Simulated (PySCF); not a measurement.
## Dipole moment and polarisability of RuCp(CO)2(SnMe3)

Species: RuCp(CO)2(SnMe3), C10H14O2RuSn (singlet state).
Geometry (PBE0-D3(BJ)/def2-SVP, Å), atoms numbered from 1 in this order:
```
atom  x, y, z in Å
Ru1    0.6880    1.0275    0.5464
C2    -0.4924   -0.0269    2.1635
C3    -0.7788    1.3661    2.2186
C4     0.4345    2.0594    2.5420
C5     1.4658    1.0940    2.6636
C6     0.8995   -0.1997    2.4197
H7    -1.2144   -0.8220    1.9843
H8    -1.7563    1.8232    2.0751
H9     0.5398    3.1342    2.6778
H10    2.5078    1.2967    2.9058
H11    1.4282   -1.1502    2.4615
C12    2.2484    0.7327   -0.4024
O13    3.2353    0.5492   -0.9661
C14    0.1416    2.2907   -0.6898
O15   -0.2149    3.0924   -1.4352
Sn16  -0.3772   -0.7138   -1.1375
C17    0.2742   -0.4267   -3.1776
C18    0.1669   -2.7193   -0.5286
C19   -2.5363   -0.5463   -1.1005
H20   -0.1828   -1.1820   -3.8339
H21    1.3683   -0.5148   -3.2436
H22   -0.0193    0.5726   -3.5306
H23    1.2612   -2.8274   -0.5331
H24   -0.2023   -2.9315    0.4856
H25   -0.2643   -3.4593   -1.2196
H26   -2.9274   -0.7356   -0.0901
H27   -2.8357    0.4664   -1.4075
H28   -2.9874   -1.2726   -1.7931
```

Level: PBE0/def2-SVPD (PySCF), static field, nuclei fixed, core orbitals frozen in the response. The polarisability tensor in these axes (au):

```
x   178.58   0.91   1.40
y     0.91 180.98   7.80
z     1.40   7.80 210.93
```

Problem. What are the eigenvalues, a third of the trace, and Δα (Δα² = ½Σ(αi − αj)² over the three pairs)?

Solution. Principal values 178.18, 179.41 and 212.91 au; mean 190.17 au = 28.18 Å³ = 31.35 × 10⁻⁴⁰ C²·m²/J; Δα = 34.14 au (18 % of the mean).

Problem. What is the dipole moment, and where does it point?

Solution. (-0.89, -0.59, 3.39) D, 3.55 D in size, pointing from the negative to the positive side. Measured along this direction, the outermost atoms are H22, H20 and H21 at the negative end and H7 at the positive end.

Problem. Directions of the eigenvectors, and the extent of the frame along each?

Solution. Largest value along (0.05, 0.24, 0.97), where the nuclei span 7.38 Å; middle along (0.52, 0.82, -0.23), 5.46 Å; least along (0.85, -0.52, 0.09), 5.27 Å. The response follows the extents in order.

Problem. Form Σ f/ω² (atomic units) for the 10 lowest TDDFT singlets, given as eV and f, and set it beside the mean polarisability, which is this sum over all singlets: 4.23, 0.0003; 4.60, 0.0326; 4.72, 0.0184; 4.79, 0.0114; 5.00, 0.0004; 5.08, 0.0006; 5.16, 0.1440; 5.25, 0.0023; 5.35, 0.0015; 5.60, 0.0084.

Solution. They add up to 6.45 au, 3.4 % of the 190.17 au; the largest single term is 4.00 au, from the state at 5.16 eV. Terms in order: 0.01, 1.14, 0.61, 0.37, 0.01, 0.02, 4.00, 0.06, 0.04, 0.20 au. Higher excitations give the rest. The strengths listed sum to 0.220.

Problem. What depolarisation ratio follows for Rayleigh scattering of linearly polarised light, taking the static tensor?

Solution. ρ = 3Δα²/(45ᾱ² + 4Δα²) = 3496.4/(1627330 + 4661.9) = 0.00214.

Problem. Orientational against electronic polarisability at 350 K (dilute gas, rigid molecules)?

Solution. In Gaussian units μ²/3kT = 86.92 Å³ against 28.18 Å³, a ratio of 3.08; the Debye molar polarisation (4π/3)N_A(α + μ²/3kT) is 290.3 cm³/mol, leaving out the vibrational part.

Geometry: PBE0-D3(BJ)/def2-SVP; no solvent, vibrations or thermal averaging. Atoms past krypton carry effective core potentials; spin–orbit coupling is left out.

Cost: the TDDFT PBE0/def2-SVPD run behind this (28 atoms in its input) took 4.2 min on 2 threads of Intel Xeon Platinum 8375C, with a peak memory of 3.5 GiB. The host was shared, so the time is rough.
